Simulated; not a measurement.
Reaction (formal exchange of groups at a B–O bond): `FBO[SiH2][SiH3]` + `C=O` → `O=CBF` + `O[SiH2][SiH3]`

Computed with an electronic-structure code on PBE0-D4/def2-TZVP structures; ΔE is electronic, products minus reactants. CBS: MP2 limit from def2 TZ/QZ plus the TZ coupled-cluster correction, frozen cores. This one scheme is used for every species. DFT in def2-TZVPP. B3LYP here is the variant with VWN-RPA as its local correlation; programs differ in this. Each species was taken in one conformer, which may not be the lowest.

`FBO[SiH2][SiH3]`:

Cartesian coordinates in Å:
```
F -1.874 0.977 0.411
B -2.004 -0.300 0.778
O -0.980 -1.149 0.633
Si 0.584 -1.053 0.057
Si 1.177 1.090 -0.684
H -3.048 -0.655 1.235
H 0.687 -2.040 -1.049
H 1.470 -1.491 1.166
H 1.092 2.077 0.423
H 0.309 1.521 -1.810
H 2.587 1.024 -1.161
```

`C=O`:

Z-matrix (Å, degrees):
```
C
O 1 1.195
H 1 1.109 2 122.0
H 1 1.109 2 122.0 3 -180.0
```

`O=CBF`:

```xyz
6

O     1.237    0.696   -1.080
C     0.183    0.191   -0.772
B    -0.148   -0.173    0.754
F    -1.315   -0.722    1.012
H    -0.575   -0.026   -1.561
H     0.619    0.034    1.646
```

`O[SiH2][SiH3]`:

Z-matrix (Å, degrees):
```
Si
Si 1 2.347
O 1 1.654 2 112.4
H 1 1.484 2 110.6 3 117.6
H 1 1.493 2 108.5 3 -123.5
H 2 1.489 1 110.0 3 177.8
H 2 1.491 1 110.1 3 58.6
H 2 1.488 1 111.4 3 -61.5
H 3 0.958 1 117.6 2 -58.8
```

| level | ΔE (kJ/mol) | difference from CCSD(T)/CBS |
| --- | --- | --- |
| PBE-D4 | 160.1 | -5.2 |
| r2SCAN-D4 | 169.5 | 4.2 |
| PBE0-D4 | 164.2 | -1.1 |
| B3LYP-D4 | 169.7 | 4.4 |
| ωB97X-V | 165.2 | -0.1 |
| ωB97M-V | 167.0 | 1.7 |
| PBE | 156.9 | -8.4 |
| r2SCAN | 168.6 | 3.3 |
| B3LYP | 164.5 | -0.8 |
| HF/def2-TZVPP | 174.8 | 9.5 |
| MP2/def2-TZVPP | 169.2 | 3.9 |
| SCS-MP2/def2-TZVPP | 167.9 | 2.6 |
| CCSD/def2-TZVPP | 167.3 | 2.0 |
| MP2/def2-QZVPP | 168.7 | 3.4 |
| MP2/CBS(def2) | 167.9 | 2.6 |
| CCSD/CBS(def2) | 166.0 | 0.7 |
| CCSD(T)/CBS | 165.3 | 0 |

Largest T1 diagnostic among the species: 0.015.

In def2-TZVPP, CCSD(T) changes the Hartree–Fock value by −8.2 kJ/mol (the triples alone add −0.7 kJ/mol) and MP2 changes it by −5.5 kJ/mol. The D4 term adds +5.2 kJ/mol with B3LYP and +3.0 kJ/mol with PBE0; it sums over pairs of atoms, weighted by their polarisabilities, and B3LYP, whose exchange is more repulsive, gets the larger term.

CCSD(T)/CBS has its own doubt, a few kJ/mol and more with outer-core shells, so smaller differences from it don't rank the levels.

Wall-clock times of runs on species here (4 to 11 atoms): PBE-D4/def2-TZVPP single point (4 runs), 0.4 to 2.6 s each on 2 to 4 threads; B3LYP-D4/def2-TZVPP single point (4 runs), 0.5 to 4.8 s each on 2 to 4 threads; B97M-V/def2-TZVPP single point (3 runs), 1.1 to 7.5 s each on 2 threads; CCSD(T)/def2-QZVPP single point, 7 s on 2 threads; MP2/def2-QZVPP single point (3 runs), 7.5 to 21 s each on 2 to 4 threads; PBE0-D4/def2-TZVP vibrational analysis (3 runs), 4 to 80 s each on 2 threads. They ran on various AMD EPYC, Arm Neoverse and Intel Xeon processors (where recorded). Some hosts were shared, so the times are rough. The program was a development build.
